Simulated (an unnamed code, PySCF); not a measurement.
Singlet and triplet states: B-XY, Y = hydroxy. Isolated molecules, 0 K electronic values unless said otherwise. Strings in code marks are SMILES.

Quantity: adiabatic spin-state energy, in kcal/mol. All species are anions. Where the triplet's outer electron is weakly bound or unbound, the gap depends strongly on the diffuse functions of the basis, so the values hold for the basis stated, and level 3 differs from the others in basis as well as in functional.

Level 1: B3LYP/aug-cc-pVTZ // B3LYP-D3(BJ)/def2-TZVPD (unnamed code)
Level 2: HSE06/aug-cc-pVTZ // B3LYP-D3(BJ)/def2-TZVPD (unnamed code)
Level 3: PBE-D3(BJ)/def2-TZVPD // B3LYP-D3(BJ)/def2-TZVPD (PySCF)
Level 4: PBE0/aug-cc-pVTZ // B3LYP-D3(BJ)/def2-TZVPD (unnamed code)

| species | level 1 | level 2 | level 3 | level 4 |
|---|---|---|---|---|
| `O[B-][SiH3]`: multiplicity 3 minus multiplicity 1 | 13.1 | 8.69 | 10.0 | 8.60 |
| `C=C[B-]O`: multiplicity 3 minus multiplicity 1 | 9.48 | 5.46 | [?] | [?] |
| `O[B-]O`: multiplicity 3 minus multiplicity 1 | 20.9 | [?] | 29.0 | 15.8 |
| `O=C[B-]O`: multiplicity 3 minus multiplicity 1 | 2.73 | -1.33 | [?] | -1.47 |
| `[BH-]O`: multiplicity 3 minus multiplicity 1 | [?] | 7.91 | 16.7 | 8.04 |

### Question
Some entries are withheld; supply them.

### Answer

- `C=C[B-]O`: multiplicity 3 minus multiplicity 1, level 3: 8.15
- `C=C[B-]O`: multiplicity 3 minus multiplicity 1, level 4: 5.29
- `O[B-]O`: multiplicity 3 minus multiplicity 1, level 2: 15.4
- `O=C[B-]O`: multiplicity 3 minus multiplicity 1, level 3: 1.51
- `[BH-]O`: multiplicity 3 minus multiplicity 1, level 1: 12.0
